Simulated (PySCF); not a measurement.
C4H6BFO, SMILES C1B(F)C(=O)CC1.

Coordinates come from a B3LYP-D3(BJ)/def2-SVP optimisation. This is a generated structure with no PubChem entry under its InChIKey; it may be hypothetical. The values are those of a single conformer.

Two levels are set side by side: PBE/def2-TZVP (PySCF) and ωB97X/def2-TZVP (PySCF). Same geometry, gas phase. Differences are taken from unrounded values.

| quantity | ωB97X |
|---|---|
| orbital gap (eV) | 9.11 |
| highest occupied level (eV) | -9.16 |
| lowest empty level (eV) | -0.05 |
| dipole moment (D) | 3.75 |
| mean polarisability (bohr³) | 57.8 |

Task: What does PBE give, and how far is it from ωB97X? (Estimate from the structure and the level; the computed values follow.)

Result: 
```csv
quantity,PBE,PBE minus ωB97X
orbital gap (eV),1.86,-7.25
highest occupied level (eV),-5.22,3.94
lowest empty level (eV),-3.36,-3.31
dipole moment (D),3.51,-0.25
mean polarisability (bohr³),61.1,3.3
```

Without exact exchange PBE keeps part of each electron's self-repulsion, which lifts occupied levels and narrows the gap. PBE's more diffuse valence density responds more strongly to a field. Differences between two approximate levels are no errors against the true value.

Rough cost on one machine, each run with all the roots and properties that it gave: ωB97X against PBE within a factor of 2.
